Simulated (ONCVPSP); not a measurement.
What one change does to a pseudopotential (uranium (U), ONCV)

```json
{
  "Element": "uranium (U)",
  "Generator": "ONCVPSP 4.0.1",
  "Type": "optimised norm-conserving Vanderbilt (ONCV)",
  "Functional": "LDA (Perdew-Wang 92)",
  "Relativity": "scalar-relativistic",
  "Frozen core": "[Xe] 4f14 5d10",
  "Valence charge": "14",
  "Reference configuration": "5f3 6s2 6p6 6d1 (charge +2)",
  "Partial waves": "6s: rc 1.95 bohr, ncon 4, nbas 8, qcut 5.3 1/bohr, 2 projectors, debl 3.6 Ha; 6p: rc 2.90 bohr, ncon 4, nbas 7, qcut 3.9 1/bohr, 3 projectors, debl 0.9 Ha; 6d: rc 3.05 bohr, ncon 4, nbas 7, qcut 3 1/bohr, 1 projector; 5f: rc 1.95 bohr, ncon 3, nbas 8, qcut 10 1/bohr, 1 projector",
  "Local potential": "polynomial inside 1.60 bohr (lpopt 1, dvloc0 6 Ha)",
  "Core correction": "polynomial model core, fcfact 0.35"
}
```

In the p channel the program set the typed energies aside and used -1.341, 0.050, 0.950 Ha.

Change: f: rc 1.72.

Cutoffs: the cutoffs (Ha) at which the residual kinetic energy of the hardest occupied pseudo-wave falls to 1 and 0.1 mHa per electron; they do not see the model core or the augmentation charge, which bear on the density cutoff. Errors are all-electron minus pseudo energies relative to the spin-unpolarised reference configuration.

Question: What does the change do?

Answer: The potential gets harder (34 Ha and 39 Ha → 37 Ha and 42 Ha); of the 4 tests that both files solve, the error grows in 1 and shrinks in 0 by more than 15 % and 0.3 meV (median size 11.4 → 11.7 meV); neither file shows a bound ghost. A smaller radius makes the pseudo-wave follow the all-electron one further in, where it bends more sharply, so more plane waves are needed.

| quantity | base | changed |
| --- | --- | --- |
| cutoff, loose | 34 Ha | 37 Ha |
| cutoff, tight | 39 Ha | 42 Ha |
| loose cutoff by channel | s 12 Ha, p 4.8 Ha, d 4.8 Ha, f 34 Ha | s 12 Ha, p 4.8 Ha, d 4.8 Ha, f 37 Ha |
| bound ghosts | none | none |
| GHOST(+) flags under 300 eV | s at 173.4 eV | s at 173.4 eV |
| error for 5f3 6s2 6p6 6d1 7s2, meV [ΔE -19.26 eV] | +13 | +13 |
| error for 5f3 6s2 6p6 6d1 7s1, meV [ΔE -12.34 eV] | +8.2 | +8.2 |
| error for 5f3 6s2 6p6 6d0, meV [ΔE 18.36 eV] | -9.5 | -9.9 |
| error for 5f4 6s2 6p6 6d1, meV [ΔE -11.02 eV] | -19 | -28 |
| s: phases at 1.98 bohr within 0.05 rad from the reference energy up to (Ha; the scan ends near 5) | to the end of the scan | to the end of the scan |
| p: phases at 2.94 bohr within 0.05 rad from the reference energy up to (Ha; the scan ends near 5) | 3.6 | 3.6 |
| d: phases at 3.09 bohr within 0.05 rad from the reference energy up to (Ha; the scan ends near 5) | 0.5 | 0.5 |
| rms error of d²Exc/dni dnj with the model core, mHa | 1.42 | 1.29 |

The phases are scanned on a grid, which can step over a narrow ghost, so a range of agreement may be shorter than given.

Of two timed runs behind this, the shorter took 5.2 s of wall time and the longer 5.4 s, on one thread (processor not recorded).
